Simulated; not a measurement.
Reactions of FLi (`[Li][F]`).

Program: an electronic-structure code. Geometries: PBE0-D4/def2-TZVP. ΔE: electronic, gas phase. CBS: MP2 limit from def2 TZ/QZ plus the TZ coupled-cluster correction, frozen cores. This one scheme is used for every species, atoms too. DFT in def2-TZVPP. Open shells (•) are unrestricted, without spin–orbit coupling. Spin–orbit coupling would lower the free atoms: a little for F. Bonds to Li are less sure, by a few kJ/mol each and by 10 to 20 or more in all where they break to atoms, as the def2 sets lack core-valence functions. One conformer a species, not always the lowest.

```csv
reaction,CCSD(T)/CBS(def2) (kJ/mol)
`[Li][F]` + H₂ → `[LiH]` + H–F,198
`[Li][F]` + `[Li][O][Si](C)(C)C` → `[Li][O][Li]` + `C[Si](C)(C)F`,134
`[Li][F]` → F• + Li•,?
`[Li][F]` + H₂O → `[Li][OH]` + H–F,70
`[Li][F]` + H₂S → `[Li][SH]` + H–F,?
`[Li][F]` + `[Li][OH]` → `[Li][O][Li]` + H–F,146
`[Li][F]` + `CNC` → `[Li][N](C)C` + H–F,162
`[Li][F]` + HCl → `[Li][Cl]` + H–F,-41
```

(1) Fill in the missing values. (An estimate is asked.)

Largest T1 diagnostic: 0.021, for `[Li][O][Li]`.

## Answers

(1) Computed: `[Li][F]` → F• + Li•: +580.0 kJ/mol; `[Li][F]` + H₂S → `[Li][SH]` + H–F: +42.9 kJ/mol.

Wall-clock times of runs on species here: PBE0-D4/def2-TZVP vibrational analysis (15 runs), 0.15 s to 3.7 min each. They ran on 2 to 4 threads of AMD EPYC 7B13 or AMD EPYC 7R13 (where recorded), plus one NVIDIA H100 GPU for one of the runs. Some shared hosts and GPUs; development build.
